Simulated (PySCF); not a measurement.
Species: `FCC1=C(C2CCCC2)C1`. The columns A, B, C and D hold Mulliken, IAO, Hirshfeld and ESP-fitted charges (e) of one PBE0/pcSseg-1 density (PySCF), in a shuffled order. Coordinates in Å (GFN2-xTB); the density's dipole moment is (0.07, -0.94, 0.32) D.

```csv
atom,x,y,z,A,B,C,D
F1,2.415,2.274,-0.620,-0.226,-0.121,-0.327,-0.334
C2,3.109,1.149,-0.233,-0.040,+0.034,+0.033,+0.254
C3,2.215,0.003,-0.046,+0.147,-0.019,-0.040,-0.282
C4,1.052,-0.582,-0.076,-0.257,+0.009,+0.014,+0.021
C5,-0.396,-0.557,-0.295,+0.449,-0.017,-0.121,-0.336
C6,-1.203,-0.820,0.986,-0.039,-0.067,-0.256,-0.165
C7,-2.607,-0.303,0.654,-0.212,-0.068,-0.268,-0.212
C8,-2.425,0.742,-0.465,+0.011,-0.069,-0.269,-0.218
C9,-0.920,0.812,-0.739,-0.223,-0.069,-0.257,-0.145
C10,2.209,-1.449,0.344,-0.419,-0.107,-0.286,-0.137
H11,3.629,1.403,0.700,+0.120,+0.054,+0.155,+0.120
H12,3.849,0.947,-1.019,+0.121,+0.054,+0.156,+0.121
H13,-0.657,-1.319,-1.041,-0.020,+0.045,+0.142,+0.129
H14,-0.769,-0.243,1.803,+0.033,+0.036,+0.133,+0.117
H15,-1.201,-1.871,1.269,+0.012,+0.039,+0.139,+0.124
H16,-3.085,0.126,1.534,+0.068,+0.038,+0.138,+0.120
H17,-3.235,-1.122,0.304,+0.055,+0.036,+0.133,+0.117
H18,-2.820,1.715,-0.177,+0.026,+0.038,+0.138,+0.120
H19,-2.954,0.425,-1.364,+0.013,+0.035,+0.133,+0.116
H20,-0.694,1.025,-1.782,+0.039,+0.040,+0.141,+0.125
H21,-0.451,1.585,-0.128,+0.082,+0.035,+0.139,+0.125
H22,2.328,-1.723,1.388,+0.127,+0.023,+0.115,+0.111
H23,2.606,-2.189,-0.343,+0.134,+0.022,+0.115,+0.111
```

Question: Which column most likely holds the ESP-fitted charges?

Answer: A. Σ q r misses the density's dipole by 0.03 D (A), 0.68 D (B), 1.10 D (C), 1.22 D (D). Charges fitted to the outside potential are the only set here that is tied to the molecule's multipoles.

Question: And the Hirshfeld charges?

Answer: B. The mean sizes are 0.047 e (B), 0.125 e (A), 0.159 e (C), 0.159 e (D), and Hirshfeld charges are commonly the smallest of these schemes.

As computed, A = ESP-fitted, B = Hirshfeld, C = IAO, D = Mulliken. Hydrogens on carbon: ESP-fitted -0.02 to +0.13, Hirshfeld +0.02 to +0.05, IAO +0.11 to +0.16, Mulliken +0.11 to +0.13 e.

The IAO scheme projects the occupied orbitals on a minimal set of polarised atomic orbitals and counts the electrons in each atom's part of it. The Mulliken scheme gives each basis function's population to the atom it is centred on and halves the overlap population of two atoms between them.

One conformer (not necessarily the lowest) at the GFN2-xTB geometry, without solvent, vibrations or thermal averaging. GFN2-xTB frequencies show an imaginary mode (44i cm⁻¹), so this geometry is no minimum at that level.

Cost: the PBE0/pcSseg-1 NMR shielding run behind this (23 atoms in its input) took 56 s of wall time on one thread of Arm Neoverse V1, with a peak memory of 1.1 GiB. The host was shared with other jobs.
